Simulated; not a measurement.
Ac II, 88 electrons, occupied as [Rn] 7s1 7p1 (not the ground configuration). Method: scalar-relativistic Kohn-Sham, r2SCAN, spin-polarised, spherical densities, finite nucleus; open shells are filled with parallel spins first (spin-orbit coupling, left out, can overturn this in heavy ions); meta-GGA in the generalised Kohn-Sham scheme; Fermi nuclear charge, rms radius 5.6697 fm; computed with a radial shooting solver on a logarithmic mesh with Libxc functionals.

Normalised radial functions P(r) = r R(r), r in bohr:

r	6d up
0.002419	0.0001
0.002862	0.0001
0.003358	0.0001
0.003941	0.0002
0.004662	0.0003
0.005471	0.0005
0.00642	0.0008
0.007534	0.0012
0.008913	0.0019
0.01046	0.0028
0.01227	0.0042
0.0144	0.0063
0.01704	0.0094
0.01999	0.0136
0.02346	0.0195
0.02754	0.0275
0.03257	0.0385
0.03822	0.0518
0.04486	0.0678
0.05306	0.0866
0.06227	0.1046
0.07307	0.1196
0.08575	0.1274
0.1014	0.1222
0.119	0.0994
0.1397	0.0566
0.1639	-0.0040
0.1939	-0.0775
0.2276	-0.1408
0.2671	-0.1779
0.3159	-0.1700
0.3707	-0.1101
0.4351	-0.0070
0.5105	0.1161
0.6039	0.2302
0.7087	0.2880
0.8317	0.2721
0.976	0.1779
1.155	0.0121
1.355	-0.1781
1.59	-0.3621
1.866	-0.5078
2.207	-0.5967
2.59	-0.6179
3.04	-0.5838
3.596	-0.5043
4.22	-0.4099
4.952	-0.3006
5.811	-0.1941
6.874	-0.1057
8.067	-0.0503
9.466	-0.0194
11.11	-0.0060
13.14	-0.0014
15.42	-0.0002

6d up (empty): eigenvalue -9.113 eV, 3 radial nodes at r = 0.162, 0.439, 1.17 bohr, <r> = 3.15 bohr, 90 % of the charge inside 4.79 bohr.

Time and hardware: the run behind this took 0.38 s of wall time on one thread (processor not recorded).
